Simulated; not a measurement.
The numbers below are computed, except where a source is named.
Species: Zr. Configuration: [Kr] 4d2 5s2.

Level of theory: Dirac Kohn-Sham, PBE, spin-unpolarised, spherical densities, finite nucleus; open shells are shared between the two j in proportion to 2j + 1; Fermi nuclear charge, rms radius 4.2694 fm (a radial shooting solver on a logarithmic mesh with Libxc functionals).

Energy parts (Ry):
| part | energy |
|---|---|
| total | -7197.82825 |
| kinetic | 7438.22066 |
| electron-nucleus | -17370.43224 |
| Hartree | 2962.54038 |
| exchange-correlation | -228.15705 |

Orbitals (lengths in bohr, moments of r in powers of bohr; <r^-3> diverges for s and p1/2; r(max) is where P^2 peaks; r(90%) holds 90 % of the orbital's charge):
1s1/2: occ. 2; eigenvalue (Ry) -1309.509; r(90%) 0.0664; r(max) 0.02414; <r^2> 0.001853
2s1/2: occ. 2; eigenvalue (Ry) -181.4130; r(90%) 0.251; r(max) 0.1371; <r^2> 0.03111
2p1/2: occ. 2; eigenvalue (Ry) -166.0644; r(90%) 0.227; r(max) 0.1070; <r^2> 0.02360
2p3/2: occ. 4; eigenvalue (Ry) -159.7540; r(90%) 0.233; <r^-3> 2035; r(max) 0.1106; <r^2> 0.02498
3s1/2: occ. 2; eigenvalue (Ry) -29.73284; r(90%) 0.679; r(max) 0.4084; <r^2> 0.2409
3p1/2: occ. 2; eigenvalue (Ry) -24.01889; r(90%) 0.690; r(max) 0.3963; <r^2> 0.2415
3p3/2: occ. 4; eigenvalue (Ry) -23.01432; r(90%) 0.705; <r^-3> 327.8; r(max) 0.4054; <r^2> 0.2525
3d3/2: occ. 4; eigenvalue (Ry) -12.94240; r(90%) 0.725; <r^-3> 46.45; r(max) 0.3459; <r^2> 0.2456
3d5/2: occ. 6; eigenvalue (Ry) -12.75889; r(90%) 0.730; <r^-3> 44.48; r(max) 0.3486; <r^2> 0.2493
4s1/2: occ. 2; eigenvalue (Ry) -4.00415; r(90%) 1.77; r(max) 1.078; <r^2> 1.669
4p1/2: occ. 2; eigenvalue (Ry) -2.47386; r(90%) 2.01; r(max) 1.163; <r^2> 2.086
4p3/2: occ. 4; eigenvalue (Ry) -2.34351; r(90%) 2.05; <r^-3> 42.62; r(max) 1.188; <r^2> 2.185
4d3/2: occ. 0.8; eigenvalue (Ry) -0.27028; r(90%) 3.79; <r^-3> 2.494; r(max) 1.587; <r^2> 6.526
4d5/2: occ. 1.2; eigenvalue (Ry) -0.26080; r(90%) 3.84; <r^-3> 2.360; r(max) 1.602; <r^2> 6.701
5s1/2: occ. 2; eigenvalue (Ry) -0.32626; r(90%) 5.55; r(max) 3.154; <r^2> 15.89
5p1/2: occ. 0; eigenvalue (Ry) -0.11291; r(90%) 7.78; r(max) 4.067; <r^2> 30.00
5p3/2: occ. 0; eigenvalue (Ry) -0.10573; r(90%) 7.98; <r^-3> 2.341; r(max) 4.165; <r^2> 31.57

The highest occupied level is 4d5/2 at -3.548 eV. The electron density at the nucleus is 7.475e+04 e/bohr^3. The density falls to 0.001 e/bohr^3 at r = 5.08 bohr. Summed over all electrons, <r^2> = 65.95 bohr^2, which gives a Langevin (diamagnetic) susceptibility term of -52.2 x 10^-6 cm^3/mol.

Run time: the calculation behind this needed 0.14 s on one thread (processor not recorded).
